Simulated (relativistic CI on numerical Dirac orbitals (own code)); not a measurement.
# Inner-shell lines of Ac63+

Calculated at this level of theory: Dirac-Coulomb-Breit CI, separate exchange-only KLI orbitals for each configuration, a model potential for QED, valence Slater integrals scaled by 0.9 (own radial code, finite nucleus).

Configurations in the expansion (outside the closed core 2s2 2p6 3s2 3p6): 1s2.3d8, 1s.3d8.4p. Levels of other configurations are missing.

The table holds the strongest lines. The upper levels have an inner-shell vacancy. Auger decay, open to those above the ionisation limit, is not computed, and radiative decays to configurations outside the model are missing too. Absolute energies can be off by a few tenths of a per cent, and at this charge the scaling can make term splittings too narrow, so close lines can change order. LS names give the leading component, which can be well under half, for lower levels too. Brackets number the levels in order of energy.

| λ (Å) | Upper | Lower | A (s⁻¹) | gA (s⁻¹) |
| --- | --- | --- | --- | --- |
| 0.116257 | 1s.3d8.4p 3G°_5 [10] | 1s2.3d8 3F_4 [1] | 1.56e+15 | 1.71e+16 |
| 0.116257 | 1s.3d8.4p 5D°_4 [11] | 1s2.3d8 3F_4 [1] | 1.31e+15 | 1.18e+16 |
| 0.116251 | 1s.3d8.4p 3H°_5 [26] | 1s2.3d8 1G_4 [6] | 1.58e+15 | 1.73e+16 |
| 0.116249 | 1s.3d8.4p 5G°_4 [20] | 1s2.3d8 3F_3 [4] | 1.54e+15 | 1.39e+16 |
| 0.116245 | 1s.3d8.4p 3F°_4 [29] | 1s2.3d8 1G_4 [6] | 1.31e+15 | 1.18e+16 |
| 0.11593 | 1s.3d8.4p 3G°_5 [40] | 1s2.3d8 3F_4 [1] | 3.32e+15 | 3.65e+16 |
| 0.115929 | 1s.3d8.4p 3P°_2 [49] | 1s2.3d8 1D_2 [2] | 2.75e+15 | 1.38e+16 |
| 0.115927 | 1s.3d8.4p 3D°_3 [42] | 1s2.3d8 3F_4 [1] | 1.91e+15 | 1.34e+16 |
| 0.115927 | 1s.3d8.4p 3F°_4 [43] | 1s2.3d8 3F_4 [1] | 2.62e+15 | 2.36e+16 |
| 0.115927 | 1s.3d8.4p 3D°_3 [50] | 1s2.3d8 1D_2 [2] | 2.85e+15 | 2.00e+16 |
| 0.115925 | 1s.3d8.4p 3F°_3 [76] | 1s2.3d8 1G_4 [6] | 1.61e+15 | 1.13e+16 |
| 0.115921 | 1s.3d8.4p 3P°_2 [73] | 1s2.3d8 3P_2 [5] | 2.63e+15 | 1.32e+16 |
| 0.115921 | 1s.3d8.4p 3D°_2 [64] | 1s2.3d8 3F_3 [4] | 2.44e+15 | 1.22e+16 |
| 0.11592 | 1s.3d8.4p 1H°_5 [83] | 1s2.3d8 1G_4 [6] | 3.29e+15 | 3.61e+16 |
| 0.11592 | 1s.3d8.4p 3G°_4 [66] | 1s2.3d8 3F_3 [4] | 2.73e+15 | 2.45e+16 |
| 0.115919 | 1s.3d8.4p 3F°_3 [67] | 1s2.3d8 3F_3 [4] | 2.17e+15 | 1.52e+16 |
| 0.115918 | 1s.3d8.4p 3D°_2 [87] | 1s2.3d8 3P_1 [7] | 2.53e+15 | 1.27e+16 |
| 0.115913 | 1s.3d8.4p 1G°_4 [89] | 1s2.3d8 1G_4 [6] | 2.36e+15 | 2.12e+16 |
| 0.115909 | 1s.3d8.4p 3F°_2 [96] | 1s2.3d8 3F_2 [8] | 2.36e+15 | 1.18e+16 |
| 0.115908 | 1s.3d8.4p 3G°_3 [97] | 1s2.3d8 3F_2 [8] | 2.91e+15 | 2.04e+16 |

Run time: the calculation behind this took 0.11 s on one thread (processor not recorded).
